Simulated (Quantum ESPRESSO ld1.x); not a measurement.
The numbers below are computed, except where a source is named.
The thorium ion Th4+, 86 electrons, occupied as [Rn] (the NIST ground configuration). Level of theory: Dirac Kohn-Sham, HCTH/120, spin-unpolarised, spherical densities, point nucleus (ld1.x of Quantum ESPRESSO 7.5).

Normalised radial functions P(r) = r R(r) (large component), r in bohr:

```
   r/bohr * 5d3/2, o 5d5/2, + 6s1/2 (the largest magnitude, 1.21, reaches the edge; | marks zero, & curves that meet)
 0.001344                             & +
 0.001565                             & +
 0.001808                             & +
 0.002087                             & +
  0.00243                             & +
 0.002807                             & +
 0.003241                             &  +
 0.003773                             &  +
 0.004358                             &  +
 0.005033                             &  +
 0.005859                             &  +
 0.006766                             &  +
 0.007877                             &  +
 0.009097                             & +
  0.01051                             & +
  0.01223                             &+
  0.01413                             o&
  0.01631                             +&
  0.01899                            +|&
  0.02193                           + |o*
  0.02533                          +  | &
  0.02949                         +   | o*
  0.03405                         +   |  o*
  0.03964                         +   |   o*
  0.04578                         +   |     &
  0.05288                          +  |      &
  0.06156                            +|       o*
  0.07109                             |+       o*
   0.0821                             |  +      &
  0.09558                             |    +    &
   0.1104                             |     +  &
   0.1285                             |    +*o
   0.1484                             | *&
   0.1714                          *o +
   0.1995                     *o +    |
   0.2304                *o   +       |
   0.2661              *o     +       |
   0.3098               &       +     |
   0.3578                  o*       + |
   0.4132                        o *  |   +
    0.481                             |   o *   +
   0.5555                             |           +o *
   0.6467                             |          +         o*
   0.7469                             |    +                    o*
   0.8626                         +   |                          &
    1.004                 +           |                       *o
     1.16          +                  |                  *o
    1.339       +                     |             *o
    1.559        +                    |        *o
    1.801           +                 |    *o
     2.08                +            |  &
    2.421                     +       |&
    2.796                         +   *o
    3.255                           + &
    3.759                            +&
    4.341                             &
    5.054                             &
    5.837                             &
```

5d3/2: eigenvalue -128.98 eV, 2 radial nodes at r = 0.158, 0.436 bohr, <r> = 0.909 bohr, 90 % of the charge inside 1.32 bohr. 5d5/2: eigenvalue -122.04 eV, 2 radial nodes at r = 0.163, 0.448 bohr, <r> = 0.937 bohr, 90 % of the charge inside 1.37 bohr. 6s1/2: eigenvalue -78.636 eV, 5 radial nodes at r = 0.0160, 0.0655, 0.168, 0.372, 0.814 bohr, <r> = 1.51 bohr, 90 % of the charge inside 2.13 bohr.

The run behind this took 0.88 s of wall time on one thread of Intel Xeon at 2.6 GHz. The host was shared with other jobs.
